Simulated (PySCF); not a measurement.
C2H8BF2N, singlet, at a GFN2-xTB geometry, with bond 2-1 at 1.4 times its length.

Here is a job for PySCF.
```python
from pyscf import gto, scf, mcscf
import numpy

mol = gto.M(
    atom='''
B     0.15821246   -0.61014350   -0.82782184
H    -0.55413103   -2.08777172   -1.10911649
F     1.44487790   -0.67256169   -0.36845431
F     0.02989982    0.28299148   -1.86135234
C    -0.07447018    1.43835263    0.73740554
N    -0.68698896    0.14587352    0.42710144
C    -0.78629531   -0.70449773    1.60920414
H    -0.64192902    1.97129702    1.50247088
H     0.94088996    1.26320988    1.08782584
H    -0.02604053    2.03435536   -0.17094511
H    -1.61372686    0.30790033    0.03719496
H    -1.32221239   -0.20036140    2.41608503
H     0.22142675   -0.94910390    1.94084687
H    -1.29834990   -1.62909953    1.35326883
''',
    basis='sto-3g',
    verbose=4,
)

mf = scf.RHF(mol)
mf.kernel()
mc = mcscf.CASSCF(mf, 8, 8)
mc.fix_spin_(ss=0.0)
mc.kernel()
occ = numpy.linalg.eigvalsh(mc.fcisolver.make_rdm1(mc.ci, mc.ncas, mc.nelecas))[::-1]
ss = mc.fcisolver.spin_square(mc.ci, mc.ncas, mc.nelecas)[0]
print('natural occupations', occ.round(4), ' <S^2>', round(ss, 4))
```

Q: Predict the SCF-reference Mulliken (on the basis functions themselves) charges in atom order from CASSCF(8,8)/STO-3G run with PySCF.

A: B1 0.46, H2 -0.23, F3 -0.28, F4 -0.28, C5 -0.09, N6 -0.31, C7 -0.08, H8 0.08, H9 0.10, H10 0.11, H11 0.24, H12 0.08, H13 0.10, H14 0.11

Q: What is the computed number of basis functions (CASSCF(8,8)/STO-3G)?

A: 38

Q: Estimate the SCF-reference HOMO-LUMO gap that CASSCF(8,8)/STO-3G returns for this input.

A: 19.94 eV

Q: What natural occupations of the active orbitals does CASSCF(8,8)/STO-3G give?

A: 1.99, 1.98, 1.98, 1.93, 0.07, 0.02, 0.02, 0.01
